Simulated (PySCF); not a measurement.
Removing an electron from `FC(F)=C(F)[C@@H]1C[CH2][AlH][CH2]1`

Species: C6H8AlF3.
Structure used (PBE0-D3(BJ)/def2-SVP), in Å, numbered top down from 1:
```xyz
18
C6H8AlF3 angstrom
F      2.1287   -1.7735    1.8206
C      2.4469   -1.3474    0.6165
F      3.6357   -1.7596    0.2515
C      1.6435   -0.5865   -0.1249
F      2.0730   -0.2197   -1.3394
C      0.2960   -0.0860    0.2609
C     -0.8017   -0.6810   -0.6548
C     -2.1819   -0.0833   -0.3367
Al    -1.7051    1.7706    0.1148
C      0.2314    1.4599    0.2486
H      0.1089   -0.4423    1.2881
H     -0.7866   -1.7811   -0.5699
H     -0.5254   -0.4510   -1.6992
H     -2.9126   -0.2573   -1.1415
H     -2.6072   -0.5681    0.5643
H     -2.5767    3.0843    0.3185
H      0.7090    1.8285   -0.6804
H      0.7982    1.9063    1.0798
```

Level: PBE0/def2-SVPD (PySCF). Frontier orbitals with their largest atomic shares (Löwdin; up to four atoms above 4 %):

```csv
orbital,ε (eV),main atoms
HOMO−3,-9.41,"C7 20 %, C6 16 %, H13 13 %, C8 12 %"
HOMO−2,-8.17,"Al9 23 %, H16 21 %, C10 20 %, C6 7 %"
HOMO−1,-7.54,"C8 32 %, Al9 17 %, C10 13 %, C7 7 %"
HOMO,-6.92,?
LUMO,-1.25,"Al9 58 %, H16 12 %, C8 10 %, C10 10 %"
LUMO+1,0.00,"Al9 50 %, C10 6 %, C8 6 %"
LUMO+2,0.54,"Al9 37 %, H16 12 %, C8 8 %, C10 6 %"
```

Problem. What vertical ionisation energy does ΔSCF give, and how far is −ε(HOMO) from it?

Solution. ΔSCF: 8.74 eV (843 kJ/mol; threshold wavelength 142 nm); ⟨S²⟩ of the doublet left behind is 0.756, against 0.75 for a pure doublet. −ε(HOMO) is 6.92 eV, 1.82 eV below it. In exact Kohn–Sham theory the two would be equal; PBE0 (global hybrid, 25 % exact exchange) falls short of its own ΔSCF value by 21 %.

Problem. On which atoms does the HOMO lie?

Solution. C4 (vinylic C–F carbon) 25 %, C2 (=CF2 carbon) 24 %, C10 (ring CH2 carbon) 9 %, F1 (vinyl fluorine) 9 %, so no atom holds as much as 40 %. The HOMO−1 lies 0.62 eV lower.

Problem. And the vertical electron affinity, the fundamental gap, Mulliken's electronegativity and the hardness (with the factor ½)?

Solution. EA = -0.15 eV by ΔSCF (−ε(LUMO) = 1.25 eV); a negative value means that the added electron isn't bound at this geometry and level, and the number then depends on the basis. IE − EA = 8.89 eV against an orbital gap of 5.67 eV; (IE + EA)/2 = 4.29 eV; (IE − EA)/2 = 4.45 eV.

Problem. Shift the occupied levels rigidly so that −ε(HOMO) equals the ΔSCF value. What binding energies result?

Solution. The shift is +1.82 eV: HOMO 8.74, HOMO−1 9.36, HOMO−2 9.99, HOMO−3 11.23 eV. A rigid shift is only a rough guide to the deeper ionisations.

Problem. The lowest singlet excitation (vertical TDDFT, same level) lies at 4.61 eV. How far is it below IE − EA?

Solution. IE − EA = 8.89 eV, so by 4.28 eV.

The structure is a single PBE0-D3(BJ)/def2-SVP conformer in the gas phase; no vibrational or solvent corrections.

These values come from a run that also computed excited states and ΔSCF ions. The run took 4.9 min wall on one thread, Arm Neoverse V2 (aarch64), shared host, and the process peaked at 1.2 GiB of memory.
